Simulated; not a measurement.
Calculated with an electronic-structure code (gas phase, PBE0-D4/def2-TZVP geometries, no zero-point term in ΔE). CBS: MP2 limit from def2 TZ/QZ plus the TZ coupled-cluster correction, frozen cores. This one scheme is used for every species. DFT in def2-TZVPP. HSE06 is defined as in plane-wave codes. Each species was taken in one conformer, which may not be the lowest. Close contacts that the SMILES don't draw, and that count in the energies: S···B 2.11 Å in `BCS[SiH](F)Cl`.

Consider the ligand exchange at the Si–C bond: `C#C[SiH](F)Cl` + `BCS` → `BCS[SiH](F)Cl` + `C#C`.

`C#C[SiH](F)Cl`:

Cartesian coordinates in Å:
```
C -0.490 1.372 1.359
C -0.208 0.517 0.558
Si 0.168 -0.764 -0.660
F 0.940 -1.946 0.061
Cl 1.374 0.002 -2.105
H -0.735 2.129 2.069
H -1.049 -1.311 -1.281
```

`BCS`:

Cartesian coordinates in Å:
```
B 0.428 0.739 0.601
C 0.288 -0.426 -0.409
S -1.327 -1.214 -0.633
H -0.521 1.269 1.103
H 1.526 1.147 0.848
H 1.025 -1.205 -0.184
H 0.629 -0.001 -1.368
H -2.048 -0.307 0.043
```

`BCS[SiH](F)Cl`:

```xyz
11

B    -0.650   -0.545   -1.199
C    -1.224   -0.901    0.195
S     0.611   -1.108    0.397
Si    1.302    0.910    0.577
F     2.483    0.836    1.637
Cl   -0.134    2.144    1.308
H    -0.569   -1.367   -2.061
H    -0.432    0.613   -1.441
H    -1.601   -0.150    0.880
H    -1.651   -1.885    0.373
H     1.865    1.454   -0.665
```

`C#C`:

```xyz
4

C    -0.349    0.481   -0.070
C     0.349   -0.481    0.070
H    -0.971    1.337   -0.193
H     0.971   -1.337    0.193
```

```csv
level,ΔE (kcal/mol),difference from CCSD(T)/CBS
r2SCAN0-D4,-14.0,-1.1
B2PLYP,-10.1,2.8
PBE-QIDH,-13.8,-0.9
BLYP,-8.1,4.8
HSE06,-13.6,-0.7
CAM-B3LYP,-8.2,4.7
HF/def2-SVP,0.0,12.9
CCSD/def2-TZVPP,-9.7,3.2
HF/def2-QZVPP,0.4,13.3
SCS-MP2/def2-QZVPP,-11.0,1.9
CCSD(T)/CBS,-12.9,0
```

Largest T1 diagnostic among the species: 0.013.

The D4 term adds −3.3 kcal/mol with B3LYP and −1.8 kcal/mol with PBE0; it sums over pairs of atoms, weighted by their polarisabilities, and B3LYP, whose exchange is more repulsive, gets the larger term. From BLYP to BHLYP (50 % exact exchange), in def2-TZVPP and without D4, ΔE moves by +1.7 kcal/mol. At CCSD(T), def2-SVP lies +1.3 kcal/mol from the extrapolated value and def2-TZVPP +0.9 kcal/mol.

B3LYP here is the variant with VWN-RPA as its local correlation; programs differ in this.

CCSD(T)/CBS has its own doubt, a few kJ/mol and more with outer-core shells, so smaller differences from it don't rank the levels.

Wall-clock times of runs on species here (4 to 11 atoms): CCSD(T)/def2-SVP single point (4 runs), 0.25 to 9.5 s each on 2 to 4 threads; PBE0-D4/def2-TZVPP single point (4 runs), 0.4 to 6 s each on 2 to 4 threads; CCSD(T)/def2-QZVPP single point, 10 s on 2 threads; MP2/def2-QZVPP single point (3 runs), 12 to 35 s each on 2 to 4 threads; PBE0-D4/def2-TZVP relaxation (4 runs), 2.4 to 80 s each on 2 to 4 threads; PBE0-D4/def2-TZVP vibrational analysis (4 runs), 6 s to 4.2 min each on 2 to 4 threads. The processor was Arm Neoverse V1 (where recorded). Some hosts were shared with other jobs. The program was a development build.
